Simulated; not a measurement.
Calculated with an electronic-structure code (gas phase, PBE0-D4/def2-TZVP geometries, no zero-point term in ΔE). CBS: MP2 limit from def2 TZ/QZ plus the TZ coupled-cluster correction, frozen cores. DFT in def2-TZVPP. B3LYP here is the variant with VWN-RPA as its local correlation; programs differ in this. For Ge outer-core shells are correlated without core-valence functions, which leaves a few kJ/mol of doubt a bond. Scalar relativity is left out up to krypton. One conformer a species, not always the lowest.

Consider the formal exchange of groups at a B–F bond: `FB1O[SiH2]1` + `N=[C](N)[GeH3]` → `[GeH3][B]1O[SiH2]1` + `N=C(N)F`.

| level | ΔE (eV) |
| --- | --- |
| PBE-D4 | 1.20 |
| ωB97X-V | 1.27 |
| B3LYP | 1.29 |
| MP2/def2-TZVPP | 1.43 |
| SCS-MP2/def2-TZVPP | 1.41 |
| CCSD/def2-TZVPP | 1.35 |
| HF/CBS(def2) | 1.37 |
| MP2/CBS(def2) | 1.45 |

What does CCSD(T)/CBS give? (An estimate is asked.)

The calculation gave: +1.36 eV. The listed levels differ from it by -0.16, -0.09, -0.07, 0.07, 0.05, -0.01, 0.01, 0.09 eV.

Largest T1 diagnostic among the species: 0.015.

CCSD(T)/CBS has its own doubt, a few kJ/mol and more with outer-core shells, so smaller differences from it don't rank the levels.

Wall-clock times of runs on species here (6 to 10 atoms): PBE-D4/def2-TZVPP single point (4 runs), 1.8 to 3 s each on 2 to 4 threads; PBE0-D4/def2-TZVP vibrational analysis (2 runs), 57 to 87 s each on 2 threads. They ran on Arm Neoverse N1 or Arm Neoverse V1. The hosts were shared with other jobs. The program was a development build.
